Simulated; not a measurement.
Basis sets compared for trans-[CoF2(acac)2]- (C10H14CoF2O4⁻). The state is a singlet with charge -1. Geometry r2SCAN-D4/def2-SVP. The program on 2 threads of AMD EPYC 7R13 on a shared host and a share (18 GiB) of an NVIDIA H100 80GB HBM3; times are rough, and most runs start from earlier orbitals.

Cartesian coordinates in Å:
```
C -1.024 -0.103 2.593
C -2.175 -0.464 3.507
C 0.233 0.193 3.153
C 1.327 0.616 2.373
C 2.621 0.999 3.058
C 1.022 0.109 -2.591
C 2.171 0.482 -3.503
C -0.235 -0.188 -3.152
C -1.325 -0.623 -2.374
C -2.616 -1.014 -3.062
Co 0.000 -0.004 0.000
F -0.559 1.641 -0.542
F 0.558 -1.649 0.543
O -1.315 -0.084 1.366
O 1.344 0.734 1.118
O 1.314 0.080 -1.365
O -1.342 -0.744 -1.119
H -1.920 -0.373 4.573
H -3.037 0.181 3.276
H -2.485 -1.500 3.294
H 0.351 0.141 4.238
H 2.554 0.958 4.154
H 2.912 2.014 2.743
H 3.417 0.318 2.715
H 1.905 0.431 -4.569
H 2.499 1.505 -3.257
H 3.025 -0.184 -3.303
H -0.354 -0.129 -4.237
H -2.543 -0.983 -4.158
H -3.415 -0.332 -2.730
H -2.906 -2.027 -2.739
```

Single mean-field runs in def2-TZVP are fitted with def2-universal-jkfit. The restricted singlet is unstable towards broken spin symmetry in Hartree–Fock (as tested in another run); at PBE-D4/def2-SVP, PBE-D4/def2-TZVP, PBE0-D4/def2-SVP, PBE0-D4/def2-TZVP this wasn't settled. At PBE-D4/def2-SVP the highest occupied level of the charge -1 singlet lies above zero (up to 0.42 eV). The electron is either unbound and held by the finite basis, or the level is raised by self-interaction error. No other spin state of charge -1 was run. Another isomer (singlet) lies 0.04 eV lower at PBE-D4/def2-SVP; other spin states weren't run for this one.

```
           level  functions  energy (Eh)  HOMO (eV)  LUMO (eV)  wall time
 PBE-D4/def2-SVP        325   -2271.0007       0.42       1.62        6 s
PBE0-D4/def2-SVP        325   -2271.0053      -2.24       2.69      8.6 s
```

Estimate the rows for PBE-D4/def2-TZVP (with forces), PBE0-D4/def2-TZVP.


```
                         level  functions  energy (Eh)  HOMO (eV)  LUMO (eV)  wall time
PBE-D4/def2-TZVP (with forces)        625   -2272.2282      -0.08       1.32        9 s
             PBE0-D4/def2-TZVP        625   -2272.2159      -2.52       2.46        6 s
```
